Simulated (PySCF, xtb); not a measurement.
1-methylpyrrole (C5H7N), SMILES Cn1cccc1.

Harmonic wavenumbers (cm⁻¹) from GFN2-xTB (xtb) at its own minimum, in rising order: 29, 206, 344, 563, 584, 674, 755, 770, 816, 838, 841, 974, 1059, 1087, 1096, 1099, 1112, 1214, 1335, 1413, 1421, 1425, 1469, 1487, 1495, 1551, 2946, 3012, 3014, 3151, 3153, 3163, 3173.

**Question.** What does PBE0-D3(BJ)/def2-SVP (PySCF 2.14.0) give at its own minimum? (An estimate is asked for; the answer gives what the named calculation found.)

**Answer.** 75, 203, 367, 632, 633, 691, 699, 735, 844, 885, 899, 990, 1063, 1093, 1098, 1112, 1134, 1282, 1357, 1433, 1438, 1460, 1472, 1502, 1576, 1590, 3053, 3145, 3179, 3259, 3268, 3279, 3288. Paired by order, the mean absolute difference is 50 cm⁻¹ and the zero-point energies are 67.6 and 69.7 kcal/mol.
